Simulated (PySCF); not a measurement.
C₃H₅FO, SMILES C=C(F)OC.

Geometry: r2SCAN-D4/def2-SVP. The geometry has at least one imaginary mode, so it is a saddle point at that level. Other conformers were not sampled.

Computed with ωB97X/def2-TZVP (PySCF).

Computed frontier levels, gap, dipole moment and polarisability:
```
Item                                                                                                            Value
---------------------------------------------------------------------------------------------  ----------------------
highest occupied level                                                                                       -8.93 eV
lowest empty level                                                                                            3.21 eV
orbital gap                                                                                                  12.15 eV
dipole moment                                                                                                  1.52 D
quadrupole, principal values (traceless, Buckingham form, about the centre of nuclear charge)  -3.23, -2.79, 6.01 D·Å
mean static polarisability                                                                       43.0 bohr³ (6.37 Å³)
polarisability, principal values                                                               31.7, 37.3, 59.9 bohr³
```
